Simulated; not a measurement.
Reactions of `C=NB(N)O`.

Calculated with an electronic-structure code (gas phase, PBE0-D4/def2-TZVP geometries, no zero-point term in ΔE). CBS: MP2 limit from def2 TZ/QZ plus the TZ coupled-cluster correction, frozen cores. This one scheme is used for every species. DFT in def2-TZVPP. def2 core potentials past Kr. For Ge, Te outer-core shells are correlated without core-valence functions, which leaves a few kJ/mol of doubt a bond. Scalar relativity is left out up to krypton. Each species was taken in one conformer, which may not be the lowest.

| reaction | ωB97X-V (kJ/mol) | MP2/CBS(def2) (kJ/mol) | CCSD/CBS(def2) (kJ/mol) | ωB97M-V (kJ/mol) | CCSD(T)/CBS(def2) (kJ/mol) |
| --- | --- | --- | --- | --- | --- |
| `C=NB(N)O` + H–F → `C=NB(O)F` + NH₃ | -52 | -41 | -47 | -51 | -46 |
| `C=NB(N)O` + H₂Te → `NB(O)[TeH]` + `C=N` | 16 | 4 | 12 | 17 | 9 |
| `C=NB(N)O` + CH₃OH → `COB(N)O` + `C=N` | -71 | -68 | -71 | -71 | -71 |
| `C=NB(N)O` → `NBNC=O` | 22 | 35 | 39 | 29 | 37 |
| `C=NB(N)O` + `CCl` → `NB(O)Cl` + `C=NC` | -56 | -57 | -54 | -56 | -55 |
| `C=NB(N)O` + H₂O → `NB(O)O` + `C=N` | -66 | -58 | -64 | -66 | -62 |
| `C=NB(N)O` → `N=C(O)BN` | 133 | 145 | 146 | 137 | 141 |
| `C=NB(N)O` + NH₃ → `NB(N)O` + `C=N` | -28 | -26 | -29 | -27 | -27 |
| `C=NB(N)O` + `N[CH](F)[GeH3]` → `NB(N)O` + `C=N[CH](F)[GeH3]` | -24 | -29 | -28 | -24 | -28 |
| `C=NB(N)O` → `N=C(N)BO` | 145 | 153 | 156 | 151 | 152 |

Largest T1 diagnostic: 0.015, for `NBNC=O`.

Wall-clock times of runs on species here (2 to 11 atoms): PBE0-D4/def2-TZVPP single point (20 runs), 0.15 to 5.5 s each; PBE0-D4/def2-TZVP vibrational analysis (17 runs), 0.8 s to 4.6 min each. They ran on 2 to 4 threads of various AMD EPYC, Arm Neoverse and Intel Xeon processors (where recorded). Some hosts were shared, and the program was a development build.
